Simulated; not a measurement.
Values are calculated unless marked as measured or tabulated.
Mc22+, 93 electrons, occupied as [Hg] 5f(5/2: 6, 7/2: 5) 6p(1/2: 2, 3/2: 0) (not the ground configuration). Level of theory: Dirac Kohn-Sham, BLYP, spin-unpolarised, spherical densities, finite nucleus; Fermi nuclear charge, rms radius 6.1 fm (estimated from 0.836 A^(1/3) + 0.57 fm) (a radial shooting solver on a logarithmic mesh with Libxc functionals).

Normalised radial functions P(r) = r R(r) (large component), r in bohr:

```
   r/bohr * 5d3/2, o 6s1/2, + 5f5/2 (the largest magnitude, 1.6, reaches the edge; | marks zero, & curves that meet)
0.0008769                             &  o
 0.001013                             &  o
  0.00116                             &  o
  0.00134                             &   o
 0.001535                             &   o
 0.001773                             &   o
 0.002031                             &   o
 0.002346                             &   o
 0.002688                             &   o
 0.003104                             &   o
 0.003556                             &   o
 0.004107                             &   o
 0.004705                             &  o
 0.005434                             &  o
 0.006225                             & o
  0.00719                             & o
 0.008237                             +&
 0.009513                             &*
   0.0109                            o+*
  0.01259                           o +*
  0.01442                          o  + *
  0.01665                         o   + *
  0.01908                        o    +  *
  0.02204                        o    +   *
  0.02525                        o    +    *
  0.02916                        o    |+    *
   0.0334                         o   |+     *
  0.03858                           o |+       *
   0.0442                             |o+       *
  0.05104                             | +o       *
  0.05848                             |  +  o     *
  0.06753                             |    + o    *
  0.07737                             |     + o *
  0.08936                             |     o*+
   0.1024                             |  &      +
   0.1182                           & |           +
   0.1355                     *o      |             +
   0.1564                *  o         |              +
   0.1792             *     o         |             +
    0.207             *        o      |           +
   0.2371                 *          o|       +
   0.2739                        *    | +    o
   0.3138                        +    |    *       o
   0.3624                +            |             o*
   0.4151          +                  |          o           *
   0.4794      +                      | o                        *
   0.5493    +                o       |                          *
   0.6344     +     o                 |                      *
   0.7268      o  +                   |                 *
   0.8394      o      +               |           *
   0.9616         o        +          |      *
    1.111               o      +      |  *
    1.272                     o   +   |*
    1.469                         o + *
    1.684                           o+*
    1.944                             &
    2.228                             &
    2.572                             &
    2.947                             &
```

5d3/2: eigenvalue -810.19 eV, 2 radial nodes at r = 0.112, 0.294 bohr, <r> = 0.536 bohr, 90 % of the charge inside 0.767 bohr. 6s1/2: eigenvalue -604.91 eV, 5 radial nodes at r = 0.00946, 0.0424, 0.111, 0.241, 0.494 bohr, <r> = 0.802 bohr, 90 % of the charge inside 1.11 bohr. 5f5/2: eigenvalue -568.03 eV, 1 radial node at r = 0.283 bohr, <r> = 0.605 bohr, 90 % of the charge inside 0.888 bohr.

Time and hardware: the run behind this needed 0.14 s (wall time) on one thread (processor not recorded).
